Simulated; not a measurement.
Ligand exchange: BH(CH3)2 + SnH2(SH)2 → B(CH3)2(SH) + SnH3(SH)

Species: BH(CH3)2, singlet; SnH2(SH)2, singlet; B(CH3)2(SH), singlet; SnH3(SH), singlet. The partners trade H for SH: B–H and Sn–SH bonds give way to B–SH and Sn–H.

Shapes, held fixed at every level: PBE0-D4/def2-TZVP. Flexible molecules stand in one conformer, not always the lowest. Programs: an electronic-structure code. Electronic energies: no zero-point or thermal term.

```csv
level,kind,ΔE (kJ/mol),less CCSD(T)/def2-TZVPP
HF/def2-SVP,Hartree–Fock,-30.1,+5.5
HF/def2-TZVPP,Hartree–Fock,-20.4,+15.2
PBE-D4/def2-TZVPP,GGA,-34.4,+1.2
r2SCAN-D4/def2-TZVPP,meta-GGA,-33.3,+2.3
PBE0-D4/def2-TZVPP,global hybrid,-33.5,+2.1
CCSD/def2-SVP,coupled cluster or CI,-46.2,-10.6
CCSD/def2-TZVPP,coupled cluster or CI,-33.7,+1.9
CCSD(T)/def2-TZVPP,coupled cluster or CI,-35.6,0.0
```

The highest level, CCSD(T)/def2-TZVPP, gives ΔE = -35.6 kJ/mol; the levels span -46.2 to -20.4. The column of differences is taken from that level and isn't an error. No measured value is set beside it here. For atoms past krypton def2 sets carry core potentials with scalar relativity. Correlated rows may include outer-core shells of Sn, which these sets cover unevenly.

Timing: 23 timed runs behind this (inputs of 6 to 11 atoms) took 0.8 s to 2.7 min of wall time each (median 3.9 s), on 2 threads (processor not recorded). Of these: PBE-D4/def2-TZVPP single point (4 runs), 0.9 to 3.6 s each; PBE0-D4/def2-TZVP vibrational analysis (3 runs), 25 s to 2.7 min each. Each time covers all that its run computed. The program was a development build.
